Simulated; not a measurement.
Species: the fermium ion Fm2+. Configuration: [Rn] 5f11 7s1 (not the ground configuration). Calculated with a radial shooting solver on a logarithmic mesh with Libxc functionals: scalar-relativistic Kohn-Sham, BLYP, spin-polarised, spherical densities, finite nucleus; open shells are filled with parallel spins first (spin-orbit coupling, left out, can overturn this in heavy ions); Fermi nuclear charge, rms radius 5.89 fm (estimated from 0.836 A^(1/3) + 0.57 fm).

Normalised radial functions P(r) = r R(r), r in bohr:

r,5f up,5f down
0.0005886,0.0000,0.0000
0.0008041,0.0000,0.0000
0.001099,0.0000,0.0000
0.001501,0.0000,0.0000
0.00205,0.0000,0.0000
0.002823,0.0000,0.0000
0.003857,0.0000,0.0000
0.00527,0.0000,0.0000
0.007199,0.0001,0.0001
0.009835,0.0002,0.0002
0.01354,0.0007,0.0007
0.0185,0.0021,0.0020
0.02528,0.0059,0.0059
0.03454,0.0161,0.0160
0.04718,0.0411,0.0409
0.06497,0.0981,0.0976
0.08876,0.2032,0.2023
0.1213,0.3601,0.3584
0.1657,0.5159,0.5132
0.2281,0.5353,0.5324
0.3117,0.2698,0.2678
0.4258,-0.2641,-0.2638
0.5817,-0.8099,-0.8061
0.7947,-1.0505,-1.0437
1.094,-0.9168,-0.9128
1.495,-0.6086,-0.6127
2.043,-0.3199,-0.3282
2.791,-0.1318,-0.1386
3.812,-0.0393,-0.0431
5.25,-0.0069,-0.0081
7.172,-0.0006,-0.0008
9.798,0.0000,0.0000

5f up: eigenvalue -26.484 eV, 1 radial node at r = 0.370 bohr, <r> = 1.06 bohr, 90 % of the charge inside 1.69 bohr. 5f down: eigenvalue -24.642 eV, 1 radial node at r = 0.369 bohr, <r> = 1.07 bohr, 90 % of the charge inside 1.71 bohr.

Run time: the calculation behind this took 0.35 s on one thread (processor not recorded).
